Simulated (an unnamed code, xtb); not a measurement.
## C2H5F2InO: which of two structures lies lower

Structure a: `CC[O][In]([F])[F]`, a singlet. Structure b: a singlet given by its coordinates. Both are isolated molecules in the gas phase, relaxed with PBE0-D4/def2-SVP; the shapes shown needn't be the lowest conformers.

a (Å):

```xyz
11

C     1.1947   -0.6620    0.1545
C    -0.1900   -1.0999   -0.2758
F     0.5225   -1.7090    3.4013
F    -2.3565   -0.1678    3.7785
In   -1.0106   -0.8424    2.5547
O    -1.2120   -0.6688    0.5937
H     1.4539   -1.0934    1.1391
H     1.9639   -0.9962   -0.5590
H     1.2501    0.4362    0.2244
H    -0.2137   -2.2005   -0.3968
H    -0.4291   -0.6702   -1.2653
```

b (Å):

```xyz
11

C    -0.8525    0.3343   -0.3847
C    -1.9945    0.9649    0.4134
F    -2.7319   -1.3519    3.4328
F    -2.6234   -2.3369    0.3515
In   -2.4494   -0.7778    1.5937
O    -0.4031   -0.8753    0.2435
H    -0.8822   -1.6300   -0.1528
H    -1.1659    0.1236   -1.4193
H     0.0200    1.0030   -0.4306
H    -1.6774    1.7933    1.0616
H    -2.8519    1.2891   -0.1921
```

Close contacts (Å): C1–C2 1.53, C1–In5 2.78, C1–O6 1.44, C2–In5 2.15, F3–In5 1.95, F4–In5 2.00, In5–O6 2.45, C1–H8 1.10, C1–H9 1.10, C2–H10 1.10, C2–H11 1.10, In5–H7 2.50, O6–H7 0.98.

Problem. Which of the two would you expect CCSD(T)/def2-SVP + ΔMP2/def2-TZVPP electronic energies to favour?

Solution. CCSD(T)/def2-SVP + ΔMP2/def2-TZVPP gives E(b) − E(a) = −3.8 kcal/mol, favouring structure b, but this leans on the basis-set step: CCSD(T) alone gives 0.0 kcal/mol.

The same difference at several levels:

| level | geometry | E(b) − E(a) (kcal/mol) | departure from the last row (kcal/mol) | job, with rough time for the two |
| --- | --- | --- | --- | --- |
| PBE0-D4/def2-SVP | PBE0-D4/def2-SVP | −4.1 | −0.3 | optimisation, 2.2 min |
| HF/def2-SVP | PBE0-D4/def2-SVP | +1.1 | +4.9 | part of the CCSD(T) run |
| MP2/def2-SVP | PBE0-D4/def2-SVP | +0.6 | +4.4 | part of the CCSD(T) run |
| CCSD(T)/def2-SVP | PBE0-D4/def2-SVP | 0.0 | +3.7 | single point |
| CCSD(T)/def2-SVP + ΔMP2/def2-TZVPP | PBE0-D4/def2-SVP | −3.8 |  | single point, 99 s |

HF/def2-SVP, MP2/def2-SVP put the two in the other order. CCSD(T)/def2-SVP finds them nearly level. The largest departure from CCSD(T)/def2-SVP + ΔMP2/def2-TZVPP is that of HF/def2-SVP, 4.9 kcal/mol. Levels run at GFN2-xTB geometries aren't shown. The last row adds to CCSD(T) the change of the MP2 difference between the two basis sets, here −3.7 kcal/mol, a large step that makes the value less sure.

With thermal terms from frequencies at re-optimised GFN2-xTB minima (ideal gas, soft modes damped towards free rotors, one conformer each, 298.15 K, 1 atm): on the last row, ΔE + ΔZPE = −3.8, ΔH = −3.8, ΔG = −3.5 kcal/mol.

The correlated steps freeze 9 core orbitals; the filled d shell of In is correlated, in a basis made for valence electrons. Atoms past krypton carry core potentials in the def2 sets and no spin–orbit term is included. Programs: unnamed code, xtb 6.7.1; the last row on 2 threads of Arm Neoverse V2 on a shared host.

Wall times with 11 atoms in the input: unnamed code (10 runs), 0.58 to 81 s each. They ran on 2 threads of Arm Neoverse V2. Each time covers all that its run computed. The machines were shared, so the times are rough. The unnamed code was a development build.
